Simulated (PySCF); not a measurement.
Method: PySCF 2.14.0 with PBE0-D3(BJ)/def2-TZVP.

```python
import json, numpy as np
from pyscf import gto, dft
from fastk import lowrank_exchange
atoms = """
B     -1.483510    -0.162517     0.340546
C     -0.348939     0.729847    -0.173209
Si     1.228421    -0.320931    -0.131348
H     -1.726544    -0.226753     1.511971
H     -2.096231    -0.863773    -0.413275
H     -0.440922     1.035917    -1.219696
H     -0.116303     1.591477     0.459778
H      1.533573    -0.764157     1.253397
H      2.360822     0.501276    -0.631240
H      1.089634    -1.520388    -0.996925
"""
def scf(charge, spin, dm0=None):
    mol = gto.M(atom=atoms, basis='def2-tzvp', ecp={}, charge=charge, spin=spin, verbose=4, max_memory=1680)
    mf = dft.KS(mol, xc='pbe0').density_fit(auxbasis="def2-universal-jkfit")
    mf.disp = 'd3bj'
    mf.grids.level = 3
    mf.conv_tol = 1e-8
    mf.max_cycle = 60
    mf.kernel(dm0)
    if not mf.converged:
        mf = mf.newton().run(mf.mo_coeff, mf.mo_occ).undo_soscf()
    return mf
mf = scf(0, 0)
lowrank_exchange(mf)  # same exchange matrices as the stock routine, built faster for response steps
e, occ = np.ravel(mf.mo_energy), np.ravel(mf.mo_occ)
ev = 27.211386245988
occupied, empty = np.sort(e[occ > 0]) * ev, np.sort(e[occ == 0]) * ev
print("highest occupied levels (eV):", np.round(occupied[-6:], 3))
print("lowest empty levels (eV):", np.round(empty[:6], 3))
res = dict(converged=bool(mf.converged), energy=mf.e_tot, dispersion=float(mf.get_dispersion()) if mf.do_disp() else 0.0, nlc=bool(mf.do_nlc()), nao=mf.mol.nao, cycles=mf.cycles,
           occupied=occupied[-8:].tolist(), empty=empty[:8].tolist(), dipole=mf.dip_moment().tolist(), s2=float(mf.spin_square()[0]),
           mulliken=mf.mulliken_pop(verbose=3)[1].tolist(), meta_lowdin=mf.mulliken_meta(verbose=3)[1].tolist())
mf.grids = dft.gen_grid.Grids(mf.mol).set(level=1).build()  # coarser grid for the response steps
res["stable_to_uks"] = bool(mf.stability(internal=False, external=True, return_status=True)[3])
json.dump(res, open("result.json", "w"))
```

Output (fastk is a local helper that only speeds up exchange builds; the second block of atomic charges is the meta-Löwdin one):

```
nuclear repulsion = 97.4807789068229
number of shells = 63
number of NR pGTOs = 211
number of NR cGTOs = 141
basis = def2-tzvp
ecp = {}

******** <class 'pyscf.df.df_jk.DFRKS'> ********
method = DFRKS
initial guess = minao
damping factor = 0
level_shift factor = 0
DIIS = <class 'pyscf.scf.diis.CDIIS'>
diis_start_cycle = 1
diis_space = 8
diis_damp = 0
SCF conv_tol = 1e-08
SCF conv_tol_grad = None
SCF max_cycles = 60
direct_scf = False
XC library pyscf.dft.libxc version 7.1.2
    S. Lehtola, C. Steigemann, M. J. T. Oliveira, and M. A. L. Marques,  SoftwareX 7, 1–5 (2018)
XC functionals = pbe0
    C. Adamo and V. Barone,  J. Chem. Phys. 110, 6158 (1999)
    M. Ernzerhof and G. E. Scuseria,  J. Chem. Phys. 110, 5029 (1999)
radial grids:
    Treutler-Ahlrichs [JCP 102, 346 (1995); DOI:10.1063/1.469408] (M4) radial grids

becke partition: Becke, JCP 88, 2547 (1988); DOI:10.1063/1.454033
grids dens level: 3
symmetrized grids: False
small_rho_cutoff = 0
Initial guess from minao.
tot grids = 116000
******** <class 'pyscf.df.df.DF'> ********
auxbasis = def2-universal-jkfit
Calc dispersion correction with DFTD3.
Parameters: xc=pbe0, version=d3bj, atm=False
init E= -356.304165558876
  HOMO = -0.361995443714797  LUMO = -0.114637323794295  gap/eV = 6.73096
cycle= 1 E= -356.428637006087  delta_E= -0.124  |g|= 0.327  |ddm|= 2.07
  HOMO = -0.277632138447711  LUMO = -0.0233346610406002  gap/eV = 6.91979
cycle= 2 E= -356.422277069639  delta_E= 0.00636  |g|= 0.354  |ddm|= 0.47
  HOMO = -0.332054610973981  LUMO = -0.0504519432128916  gap/eV = 7.66280
cycle= 3 E= -356.455528623716  delta_E= -0.0333  |g|= 0.0319  |ddm|= 0.262
  HOMO = -0.331949920668867  LUMO = -0.0508401886239334  gap/eV = 7.64939
cycle= 4 E= -356.455798833314  delta_E= -0.00027  |g|= 0.0101  |ddm|= 0.0286
  HOMO = -0.332519954234474  LUMO = -0.049971341336267  gap/eV = 7.68854
cycle= 5 E= -356.455825652296  delta_E= -2.68e-05  |g|= 0.00255  |ddm|= 0.00846
  HOMO = -0.332529260076606  LUMO = -0.0502119823615672  gap/eV = 7.68224
cycle= 6 E= -356.455827721807  delta_E= -2.07e-06  |g|= 0.000218  |ddm|= 0.00233
  HOMO = -0.332494580989082  LUMO = -0.0501590096125391  gap/eV = 7.68274
cycle= 7 E= -356.455827738791  delta_E= -1.7e-08  |g|= 3.12e-05  |ddm|= 0.000218
  HOMO = -0.332496258258397  LUMO = -0.0501642636609745  gap/eV = 7.68264
cycle= 8 E= -356.455827739103  delta_E= -3.12e-10  |g|= 4.34e-06  |ddm|= 3.71e-05
  HOMO = -0.332495810010943  LUMO = -0.0501634979009786  gap/eV = 7.68265
Extra cycle  E= -356.455827739111  delta_E= -7.33e-12  |g|= 2.16e-06  |ddm|= 6.32e-06
converged SCF energy = -356.455827739111
highest occupied levels (eV): [-12.362 -10.561  -9.677  -9.531  -9.089  -9.048]
lowest empty levels (eV): [-1.365  0.571  1.412  1.459  2.023  2.165]
Calc dispersion correction with DFTD3.
Parameters: xc=pbe0, version=d3bj, atm=False
Dipole moment(X, Y, Z, Debye):  0.39472,  0.79676, -0.33954
 ** Mulliken atomic charges  **
charge of    0B =     -0.06372
charge of    1C =     -0.32365
charge of    2Si =      0.12414
charge of    3H =      0.01621
charge of    4H =      0.01626
charge of    5H =      0.13879
charge of    6H =      0.13872
charge of    7H =     -0.01498
charge of    8H =     -0.01682
charge of    9H =     -0.01494
 ** Mulliken atomic charges  **
charge of    0B =     -0.01086
charge of    1C =     -0.53358
charge of    2Si =      0.50287
charge of    3H =      0.01031
charge of    4H =      0.01029
charge of    5H =      0.14226
charge of    6H =      0.14220
charge of    7H =     -0.09015
charge of    8H =     -0.08320
charge of    9H =     -0.09015
tot grids = 34080
rhf_real2complex: lowest eigs of H = [0.20753148 0.21510981 0.24634194]
<class 'pyscf.df.df_jk.DFRKS'> wavefunction is stable in the real -> complex stability analysis
rhf_external: lowest eigs of H = [0.16715293 0.17450346 0.21477859]
<class 'pyscf.df.df_jk.DFRKS'> wavefunction is stable in the RHF/RKS -> UHF/UKS stability analysis
```

Cost: around 20 core-seconds (rough).
